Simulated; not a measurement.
def2 core potentials replace the inner electrons of In, Sb.

Species: In11Sb11H28 rod of 4 cages (charge 0, multiplicity 1).

All values below come from PBE-D3(BJ)/def2-SVP. No frequencies were computed at this level.

Input:
```yaml
crystal:
  periodic: [false, false, false]
  atoms:
    - { symbol: In, position_ang: [0.8107, -2.4293, -0.8079] }
    - { symbol: Sb, position_ang: [-0.8093, -4.0493, 0.8121] }
    - { symbol: Sb, position_ang: [-0.8093, -0.8093, -2.4279] }
    - { symbol: Sb, position_ang: [2.4307, -0.8093, 0.8121] }
    - { symbol: In, position_ang: [-2.4293, -5.6693, -0.8079] }
    - { symbol: In, position_ang: [-2.4293, -2.4293, -4.0479] }
    - { symbol: In, position_ang: [-2.4293, -2.4293, 2.4321] }
    - { symbol: In, position_ang: [-2.4293, 0.8107, -0.8079] }
    - { symbol: In, position_ang: [0.8107, 0.8107, -4.0479] }
    - { symbol: In, position_ang: [0.8107, 0.8107, 2.4321] }
    - { symbol: In, position_ang: [4.0507, 0.8107, -0.8079] }
    - { symbol: Sb, position_ang: [-4.0493, -4.0493, -2.4279] }
    - { symbol: Sb, position_ang: [-4.0493, -0.8093, 0.8121] }
    - { symbol: Sb, position_ang: [-0.8093, -0.8093, 4.0521] }
    - { symbol: Sb, position_ang: [-0.8093, 2.4307, 0.8121] }
    - { symbol: Sb, position_ang: [2.4307, 2.4307, -2.4279] }
    - { symbol: In, position_ang: [-5.6693, -2.4293, -0.8079] }
    - { symbol: In, position_ang: [0.8107, 4.0507, -0.8079] }
    - { symbol: Sb, position_ang: [2.4307, 2.4307, 4.0521] }
    - { symbol: Sb, position_ang: [5.6707, 2.4307, 0.8121] }
    - { symbol: In, position_ang: [4.0507, 4.0507, 2.4321] }
    - { symbol: Sb, position_ang: [2.4307, 5.6707, 0.8121] }
    - { symbol: H, position_ang: [1.8326, -3.4512, -1.8298] }
    - { symbol: H, position_ang: [0.1953, -5.0539, 1.8167] }
    - { symbol: H, position_ang: [3.4353, -1.8139, 1.8167] }
    - { symbol: H, position_ang: [-1.4074, -6.6912, -1.8298] }
    - { symbol: H, position_ang: [-3.4512, -6.6912, 0.214] }
    - { symbol: H, position_ang: [-1.4074, -3.4512, -5.0698] }
    - { symbol: H, position_ang: [-3.4512, -1.4074, -5.0698] }
    - { symbol: H, position_ang: [-3.4512, -3.4512, 3.454] }
    - { symbol: H, position_ang: [-3.4512, 1.8326, -1.8298] }
    - { symbol: H, position_ang: [1.8326, -0.2112, -5.0698] }
    - { symbol: H, position_ang: [-0.2112, 1.8326, -5.0698] }
    - { symbol: H, position_ang: [5.0726, -0.2112, -1.8298] }
    - { symbol: H, position_ang: [-5.0539, -5.0539, -3.4325] }
    - { symbol: H, position_ang: [-5.0539, 0.1953, 1.8167] }
    - { symbol: H, position_ang: [-1.8139, 0.1953, 5.0567] }
    - { symbol: H, position_ang: [0.1953, -1.8139, 5.0567] }
    - { symbol: H, position_ang: [-1.8139, 3.4353, 1.8167] }
    - { symbol: H, position_ang: [3.4353, 3.4353, -3.4325] }
    - { symbol: H, position_ang: [-6.6912, -1.4074, -1.8298] }
    - { symbol: H, position_ang: [-6.6912, -3.4512, 0.214] }
    - { symbol: H, position_ang: [-0.2112, 5.0726, -1.8298] }
    - { symbol: H, position_ang: [1.4261, 3.4353, 5.0567] }
    - { symbol: H, position_ang: [3.4353, 1.4261, 5.0567] }
    - { symbol: H, position_ang: [6.6753, 1.4261, 1.8167] }
    - { symbol: H, position_ang: [6.6753, 3.4353, -0.1925] }
    - { symbol: H, position_ang: [5.0726, 5.0726, 3.454] }
    - { symbol: H, position_ang: [1.4261, 6.6753, 1.8167] }
    - { symbol: H, position_ang: [3.4353, 6.6753, -0.1925] }
basis:
  gaussian: { orbitals: def2-svp }
hamiltonian:
  xc: pbe
  dispersion: d3bj
relax:
  max_steps: 150
  f_tol: 0.02
scf:
  lower_state_search: "off"
```

Output:

```
[...]
these checks for a lower state are left out or cut short: stability, starts, cluster_reference, orbital_swaps, neighbouring_geometries, increment
8576 factors; their error is unknown
mean field evaluation 1: about -129274.6281 eV, gradient 5.5e1 eV
mean field evaluation 2: about -128606.3809 eV, gradient 3.3e2 eV
mean field evaluation 4: about -129257.3459 eV, gradient 6.3e1 eV
mean field evaluation 8: about -129286.3566 eV, gradient 2.1e0 eV
mean field evaluation 16: about -129286.2926 eV, gradient 2.3e-2 eV
mean field evaluation 32: about -129286.2926 eV, gradient 7.6e-7 eV
mean field -129286.29259500 eV, -4751.1836194695 hartree, gradient 7.6e-7 eV, S^2 0.000000; 0 other end points of the search recorded, 0 dependent functions left out
reference -129286.29275081 eV, -4751.1836251957 hartree; 256, 256 occupied and 456, 456 virtual orbitals, 8576 factors
relax step   1: F+E_penalty+E_count = -129289.96614124 eV  Δ(F+E_penalty+E_count) = +0.000e0 eV  max|allowed force component| = 1.374e0 eV/Å  Δτ_max = 0.0000 Å  (28 SCF iters, accepted)
these checks for a lower state are left out or cut short: stability, starts, cluster_reference, orbital_swaps, neighbouring_geometries, increment
8576 factors; their error is unknown
mean field -129287.91678777 eV, -4751.2433074530 hartree, gradient 2.5e-6 eV, S^2 0.000000; 0 other end points of the search recorded, 0 dependent functions left out
reference -129287.91694557 eV, -4751.2433132519 hartree; 256, 256 occupied and 456, 456 virtual orbitals, 8576 factors
relax step   2: F+E_penalty+E_count = -129291.55281317 eV  Δ(F+E_penalty+E_count) = -1.587e0 eV  max|allowed force component| = 4.902e-1 eV/Å  Δτ_max = 0.1944 Å  (26 SCF iters, accepted)
these checks for a lower state are left out or cut short: stability, starts, cluster_reference, orbital_swaps, neighbouring_geometries, increment
8576 factors; their error is unknown
mean field -129288.59827947 eV, -4751.2683518111 hartree, gradient 5.6e-6 eV, S^2 0.000000; 0 other end points of the search recorded, 0 dependent functions left out
reference -129288.59843782 eV, -4751.2683576305 hartree; 256, 256 occupied and 456, 456 virtual orbitals, 8576 factors
relax step   3: F+E_penalty+E_count = -129292.22703025 eV  Δ(F+E_penalty+E_count) = -6.742e-1 eV  max|allowed force component| = 3.290e-1 eV/Å  Δτ_max = 0.1902 Å  (22 SCF iters, accepted)
these checks for a lower state are left out or cut short: stability, starts, cluster_reference, orbital_swaps, neighbouring_geometries, increment
8576 factors; their error is unknown
mean field -129288.78025024 eV, -4751.2750391134 hartree, gradient 1.8e-6 eV, S^2 0.000000; 0 other end points of the search recorded, 0 dependent functions left out
reference -129288.78040960 eV, -4751.2750449698 hartree; 256, 256 occupied and 456, 456 virtual orbitals, 8576 factors
relax step   4: F+E_penalty+E_count = -129292.35848459 eV  Δ(F+E_penalty+E_count) = -1.315e-1 eV  max|allowed force component| = 1.361e-1 eV/Å  Δτ_max = 0.1579 Å  (21 SCF iters, accepted)
these checks for a lower state are left out or cut short: stability, starts, cluster_reference, orbital_swaps, neighbouring_geometries, increment
8576 factors; their error is unknown
mean field evaluation 64: about -129288.8322 eV, gradient 1.7e-6 eV
mean field -129288.83218853 eV, -4751.2769478105 hartree, gradient 1.7e-6 eV, S^2 0.000000; 0 other end points of the search recorded, 0 dependent functions left out
reference -129288.83234836 eV, -4751.2769536842 hartree; 256, 256 occupied and 456, 456 virtual orbitals, 8576 factors
relax step   5: F+E_penalty+E_count = -129292.39241986 eV  Δ(F+E_penalty+E_count) = -3.394e-2 eV  max|allowed force component| = 6.320e-2 eV/Å  Δτ_max = 0.1457 Å  (21 SCF iters, accepted)
these checks for a lower state are left out or cut short: stability, starts, cluster_reference, orbital_swaps, neighbouring_geometries, increment
8576 factors; their error is unknown
mean field -129288.83411747 eV, -4751.2770186979 hartree, gradient 1.7e-6 eV, S^2 0.000000; 0 other end points of the search recorded, 0 dependent functions left out
reference -129288.83427761 eV, -4751.2770245826 hartree; 256, 256 occupied and 456, 456 virtual orbitals, 8576 factors
relax step   6: F+E_penalty+E_count = -129292.40276680 eV  Δ(F+E_penalty+E_count) = -1.035e-2 eV  max|allowed force component| = 5.461e-2 eV/Å  Δτ_max = 0.0945 Å  (21 SCF iters, accepted)
these checks for a lower state are left out or cut short: stability, starts, cluster_reference, orbital_swaps, neighbouring_geometries, increment
8576 factors; their error is unknown
mean field -129288.84249296 eV, -4751.2773264912 hartree, gradient 1.2e-6 eV, S^2 0.000000; 0 other end points of the search recorded, 0 dependent functions left out
reference -129288.84265307 eV, -4751.2773323751 hartree; 256, 256 occupied and 456, 456 virtual orbitals, 8576 factors
relax step   7: F+E_penalty+E_count = -129292.40889395 eV  Δ(F+E_penalty+E_count) = -6.127e-3 eV  max|allowed force component| = 1.748e-2 eV/Å  Δτ_max = 0.0343 Å  (22 SCF iters, accepted)
these checks for a lower state are left out or cut short: stability, starts, cluster_reference, orbital_swaps, neighbouring_geometries, increment
8576 factors; their error is unknown
mean field -129288.84291192 eV, -4751.2773418878 hartree, gradient 1.1e-6 eV, S^2 0.000000; 0 other end points of the search recorded, 0 dependent functions left out
reference -129288.84307209 eV, -4751.2773477738 hartree; 256, 256 occupied and 456, 456 virtual orbitals, 8576 factors
relax step   8: F+E_penalty+E_count = -129292.41114260 eV  Δ(F+E_penalty+E_count) = -2.249e-3 eV  max|allowed force component| = 1.569e-2 eV/Å  Δτ_max = 0.0247 Å  (22 SCF iters, accepted)
these checks for a lower state are left out or cut short: stability, starts, cluster_reference, orbital_swaps, neighbouring_geometries, increment
8576 factors; their error is unknown
mean field evaluation 96: about -129288.8425 eV, gradient 1.1e-6 eV
mean field -129288.84249473 eV, -4751.2773265562 hartree, gradient 1.1e-6 eV, S^2 0.000000; 0 other end points of the search recorded, 0 dependent functions left out
reference -129288.84265506 eV, -4751.2773324483 hartree; 256, 256 occupied and 456, 456 virtual orbitals, 8576 factors
relax step   9: F+E_penalty+E_count = -129292.41324649 eV  Δ(F+E_penalty+E_count) = -2.104e-3 eV  max|allowed force component| = 2.841e-2 eV/Å  Δτ_max = 0.0377 Å  (22 SCF iters, accepted)
these checks for a lower state are left out or cut short: stability, starts, cluster_reference, orbital_swaps, neighbouring_geometries, increment
8576 factors; their error is unknown
mean field -129288.84260277 eV, -4751.2773305267 hartree, gradient 1.1e-6 eV, S^2 0.000000; 0 other end points of the search recorded, 0 dependent functions left out
reference -129288.84276327 eV, -4751.2773364249 hartree; 256, 256 occupied and 456, 456 virtual orbitals, 8576 factors
relax step  10: F+E_penalty+E_count = -129292.41450305 eV  Δ(F+E_penalty+E_count) = -1.257e-3 eV  max|allowed force component| = 1.936e-2 eV/Å  Δτ_max = 0.0494 Å  (22 SCF iters, accepted)
these checks for a lower state are left out or cut short: stability, starts, cluster_reference, orbital_swaps, neighbouring_geometries, increment
8576 factors; their error is unknown
mean field -129288.84252163 eV, -4751.2773275447 hartree, gradient 1.1e-6 eV, S^2 0.000000; 0 other end points of the search recorded, 0 dependent functions left out
reference -129288.84268220 eV, -4751.2773334457 hartree; 256, 256 occupied and 456, 456 virtual orbitals, 8576 factors
relax step  11: F+E_penalty+E_count = -129292.41507336 eV  Δ(F+E_penalty+E_count) = -5.703e-4 eV  max|allowed force component| = 1.796e-2 eV/Å  Δτ_max = 0.0204 Å  (22 SCF iters, accepted)
Total energy: -129292.41523394 eV, -4751.4086223005 hartree
Atom 0 at     0.706521    -2.637853    -1.031924 Å, force     0.008170    -0.000369     0.004085 eV/Å
Atom 1 at    -0.977493    -4.147904     0.687926 Å, force     0.001985     0.000097     0.001546 eV/Å
Atom 2 at    -0.828490    -0.828490    -2.536726 Å, force    -0.003671    -0.003671    -0.005350 eV/Å
Atom 3 at     2.408559    -0.825986     0.598850 Å, force     0.000844     0.004320     0.003567 eV/Å
Atom 4 at    -2.625298    -6.092504    -0.820494 Å, force     0.002600    -0.000699     0.002446 eV/Å
Atom 5 at    -2.532761    -2.532761    -4.225863 Å, force    -0.000235    -0.000235    -0.002259 eV/Å
Atom 6 at    -2.682411    -2.682411     2.395118 Å, force    -0.004505    -0.004505    -0.006542 eV/Å
Atom 7 at    -2.637853     0.706521    -1.031923 Å, force    -0.000369     0.008170     0.004085 eV/Å
Atom 8 at     0.714420     0.714420    -4.381900 Å, force     0.000896     0.000896     0.000022 eV/Å
Atom 9 at     0.846125     0.846125     2.234611 Å, force    -0.012410    -0.012410    -0.017957 eV/Å
Atom 10 at     4.145668     0.768885    -0.985437 Å, force    -0.002133     0.004313     0.001938 eV/Å
Atom 11 at    -4.004850    -4.004850    -2.231358 Å, force     0.001419     0.001419    -0.006091 eV/Å
Atom 12 at    -4.147904    -0.977493     0.687926 Å, force     0.000097     0.001985     0.001546 eV/Å
Atom 13 at    -0.826716    -0.826716     3.796108 Å, force    -0.002147    -0.002147     0.006506 eV/Å
Atom 14 at    -0.825986     2.408559     0.598850 Å, force     0.004320     0.000844     0.003567 eV/Å
Atom 15 at     2.360913     2.360913    -2.493712 Å, force    -0.002984    -0.002984     0.001636 eV/Å
Atom 16 at    -6.092504    -2.625298    -0.820494 Å, force    -0.000699     0.002600     0.002446 eV/Å
Atom 17 at     0.768886     4.145668    -0.985437 Å, force     0.004313    -0.002133     0.001938 eV/Å
Atom 18 at     2.501676     2.501676     3.944995 Å, force     0.006262     0.006262     0.006838 eV/Å
Atom 19 at     5.538628     2.532167     0.949113 Å, force     0.005847     0.005274     0.001913 eV/Å
Atom 20 at     4.376236     4.376236     2.807099 Å, force    -0.002120    -0.002120    -0.001139 eV/Å
Atom 21 at     2.532167     5.538628     0.949113 Å, force     0.005274     0.005847     0.001913 eV/Å
Atom 22 at     1.937960    -3.579583    -1.839602 Å, force    -0.000826    -0.000845    -0.000388 eV/Å
Atom 23 at     0.113576    -4.904290     1.790477 Å, force    -0.001764     0.000335     0.000982 eV/Å
Atom 24 at     3.450168    -1.582753     1.752076 Å, force    -0.003313     0.001875    -0.001056 eV/Å
Atom 25 at    -1.469052    -6.886379    -1.853958 Å, force    -0.003578     0.000585     0.002176 eV/Å
Atom 26 at    -3.620480    -6.815362     0.414762 Å, force    -0.000422     0.002175    -0.001780 eV/Å
Atom 27 at    -1.395366    -3.605189    -5.000336 Å, force    -0.001823     0.001369     0.000935 eV/Å
Atom 28 at    -3.605189    -1.395366    -5.000336 Å, force     0.001369    -0.001823     0.000935 eV/Å
Atom 29 at    -3.468782    -3.468782     3.738753 Å, force    -0.001057    -0.001057     0.001180 eV/Å
Atom 30 at    -3.579583     1.937960    -1.839602 Å, force    -0.000845    -0.000826    -0.000388 eV/Å
Atom 31 at     1.957645    -0.265194    -5.105731 Å, force     0.000320     0.000666    -0.000263 eV/Å
Atom 32 at    -0.265194     1.957645    -5.105731 Å, force     0.000666     0.000320    -0.000263 eV/Å
Atom 33 at     5.490050    -0.003874    -1.781620 Å, force     0.004076    -0.001742    -0.001460 eV/Å
Atom 34 at    -4.985312    -4.985312    -3.259791 Å, force    -0.001865    -0.001865     0.000083 eV/Å
Atom 35 at    -4.904290     0.113576     1.790477 Å, force     0.000335    -0.001764     0.000982 eV/Å
Atom 36 at    -1.545497     0.249555     4.933995 Å, force     0.001215     0.002849    -0.000812 eV/Å
Atom 37 at     0.249555    -1.545497     4.933995 Å, force     0.002849     0.001215    -0.000812 eV/Å
Atom 38 at    -1.582753     3.450168     1.752076 Å, force     0.001875    -0.003313    -0.001056 eV/Å
Atom 39 at     3.445033     3.445033    -3.290062 Å, force    -0.000959    -0.000959     0.000929 eV/Å
Atom 40 at    -6.886379    -1.469052    -1.853957 Å, force     0.000585    -0.003578     0.002176 eV/Å
Atom 41 at    -6.815362    -3.620480     0.414762 Å, force     0.002175    -0.000422    -0.001780 eV/Å
Atom 42 at    -0.003874     5.490050    -1.781620 Å, force    -0.001742     0.004076    -0.001460 eV/Å
Atom 43 at     1.525304     3.326863     5.094635 Å, force     0.001451     0.001178    -0.001785 eV/Å
Atom 44 at     3.326863     1.525304     5.094635 Å, force     0.001178     0.001451    -0.001785 eV/Å
Atom 45 at     6.703515     1.662283     1.871072 Å, force    -0.001727    -0.004393     0.000159 eV/Å
Atom 46 at     6.702192     3.506683     0.136422 Å, force    -0.001304    -0.001350    -0.000926 eV/Å
Atom 47 at     5.339153     5.339153     3.883474 Å, force    -0.001880    -0.001880    -0.000408 eV/Å
Atom 48 at     1.662283     6.703515     1.871072 Å, force    -0.004393    -0.001727     0.000159 eV/Å
Atom 49 at     3.506683     6.702192     0.136422 Å, force    -0.001350    -0.001304    -0.000926 eV/Å
Dipole moment:     2.122222     2.122222     2.092467 e Å
Checks for a lower state left out: stability, starts, cluster_reference, orbital_swaps, neighbouring_geometries, increment
```

Cost: around 27 core-minutes (rough).
